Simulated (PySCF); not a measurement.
**Inner-shell spinors of the heavy atoms in `[NH](B)[SnH3]`, BH₆NSn**

Mapped SMILES: `[BH2:1][NH:2][SnH3:3]`. Hydrogens are named by the atom that carries them.

Level of theory for the core levels: PBE0/pcJ-1 (dyall-v2z on Sn), no solvent, Gaussian nuclear model, structure from PBE0-D3(BJ)/def2-SVP (PySCF 2.14.0).

Spinor energies are not binding energies: they lack relaxation and carry the functional's self-interaction error, while the splittings of deep shells compare well with spectra.

Task: List the spinor energies −ε of Sn3 between 25 eV and 9 keV with their spin–orbit splittings (two-component X2C with spin–orbit coupling (screened-nuclear two-electron part)).

Result: 
| shell | −ε (eV) | splitting (eV) |
| --- | --- | --- |
| 2s | 4410.0 |  |
| 2p1/2 | 4116.0 | 230.22 |
| 2p3/2 | 3885.8 |  |
| 3s | 861.5 |  |
| 3p1/2 | 741.9 | 42.51 |
| 3p3/2 | 699.4 |  |
| 3d3/2 | 488.7 | 8.64 |
| 3d5/2 | 480.1 |  |
| 4s | 140.85 |  |
| 4p1/2 | 100.57 | 7.67 |
| 4p3/2 | 92.90 |  |
| 4d3/2 | 29.55 | 1.07 |
| 4d5/2 | 28.48 |  |

Task: What binding energies does ΔSCF with one localised hole give?

Result: 
```
atom   line  binding energy (eV)  −ε less binding energy (eV)  partner line (eV)
 Sn3  3d5/2               490.83                       -10.77       3d3/2 499.47
```

−ε falls short of the binding energy where the functional's self-interaction lifts the orbital by more than relaxation lowers the ion. The partner line adds the orbital splitting. Absolute values are off by a few eV, shifts between compounds are better.

The PySCF run behind this (9 atoms in its input) took 43 s (wall time) on one thread of AMD EPYC 7B13, with a peak memory of 1.1 GiB. The host was shared with other jobs, which can slow a run.
